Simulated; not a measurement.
The titanium ion Ti4+, 18 electrons, occupied as [He] 2s2 2p5.5 3s2 3p6 4p0.5 (fractional occupations, a model configuration).

Method: non-relativistic Kohn-Sham, PBEsol, spin-polarised, spherical densities, point nucleus; open shells are filled with parallel spins first; computed with a radial shooting solver on a logarithmic mesh with Libxc functionals.

Energy parts (eV):
total: -22748.532
kinetic: 22728.069
electron-nucleus: -52733.573
Hartree: 8298.235
exchange-correlation: -1041.263

Orbitals (lengths in bohr, moments of r in powers of bohr):
orbital	occ.	eigenvalue (eV)	<1/r>	<r>
1s up	1	-4920.699	21.51	0.07022
1s down	1	-4919.113	21.52	0.07020
2s up	1	-609.5639	4.530	0.3251
2s down	1	-607.0055	4.524	0.3255
2p up	3	-524.6414	4.470	0.2876
2p down	2.5	-521.6447	4.464	0.2881
3s up	1	-120.4209	1.470	0.9583
3s down	1	-120.0625	1.468	0.9590
3p up	3	-96.5976	1.374	0.9950
3p down	3	-96.2049	1.372	0.9958
3d up	0	-59.1003	1.167	1.069
3d down	0	-58.6965	1.165	1.068
4s up	0	-39.7635	0.5740	2.353
4s down	0	-38.6802	0.5830	2.323
4p up	0.5	-33.3964	0.5221	2.574
4f up	0	-17.2886	0.3240	3.542
5p up	0	-17.1218	0.2882	4.798

The highest occupied level is 4p up at -33.396 eV. The configuration is held as typed, so some empty levels lie below it. The electron density at the nucleus is 7142 e/bohr^3. The spin density at the nucleus is -0.292 e/bohr^3 (1s -1.353, 2s 0.928, 3s 0.133), a Fermi contact field of -15.3 T.

The calculation behind this needed 0.18 s on one thread (processor not recorded).
